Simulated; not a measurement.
The numbers below are computed, except where a source is named.
Rb2+, configuration [Ne] 3s2 3p5 3d10 4s2 4p6 (not the ground configuration).

Level of theory: scalar-relativistic Kohn-Sham, PBE, spin-polarised, spherical densities, finite nucleus; open shells are filled with parallel spins first (spin-orbit coupling, left out, can overturn this in heavy ions); Fermi nuclear charge, rms radius 4.2036 fm (a radial shooting solver on a logarithmic mesh with Libxc functionals).

Energy parts (eV):
total: -80873.272
kinetic: 82830.230
electron-nucleus: -193841.744
Hartree: 32837.159
exchange-correlation: -2698.917

Orbitals (lengths in bohr, moments of r in powers of bohr; r(90%) holds 90 % of the orbital's charge):
| orbital | occ. | eigenvalue (eV) | <r^2> | <r> | r(90%) |
|---|---|---|---|---|---|
| 1s up | 1 | -15078.45 | 0.002187 | 0.04029 | 0.0721 |
| 1s down | 1 | -15077.53 | 0.002187 | 0.04029 | 0.0721 |
| 2s up | 1 | -2048.637 | 0.03726 | 0.1778 | 0.275 |
| 2s down | 1 | -2048.061 | 0.03725 | 0.1778 | 0.275 |
| 2p up | 3 | -1821.383 | 0.02939 | 0.1550 | 0.253 |
| 2p down | 3 | -1820.446 | 0.02939 | 0.1550 | 0.253 |
| 3s up | 1 | -333.8894 | 0.2940 | 0.5062 | 0.750 |
| 3s down | 1 | -331.8186 | 0.2947 | 0.5067 | 0.751 |
| 3p up | 3 | -260.5979 | 0.3064 | 0.5125 | 0.778 |
| 3p down | 2 | -258.5523 | 0.3074 | 0.5133 | 0.779 |
| 3d up | 5 | -139.3713 | 0.3183 | 0.5117 | 0.827 |
| 3d down | 5 | -137.6209 | 0.3201 | 0.5128 | 0.830 |
| 4s up | 1 | -53.6296 | 2.150 | 1.377 | 2.01 |
| 4s down | 1 | -53.4200 | 2.162 | 1.380 | 2.02 |
| 4p up | 3 | -36.1348 | 2.827 | 1.570 | 2.34 |
| 4p down | 3 | -35.9897 | 2.844 | 1.575 | 2.35 |

The highest occupied level is 4p down at -35.990 eV. The electron density at the nucleus is 5.583e+04 e/bohr^3 (large components only). The spin density at the nucleus is 0.174 e/bohr^3 (1s -1.894, 2s 0.642, 3s 0.992, 4s 0.434). The density falls to 0.001 e/bohr^3 at r = 3.37 bohr. Summed over all electrons, <r^2> = 26.90 bohr^2, which gives a Langevin (diamagnetic) susceptibility term of -21.3 x 10^-6 cm^3/mol. Spin moment in Bohr magnetons: 1.

Cost: the calculation behind this took 0.22 s of wall time on one thread (processor not recorded).
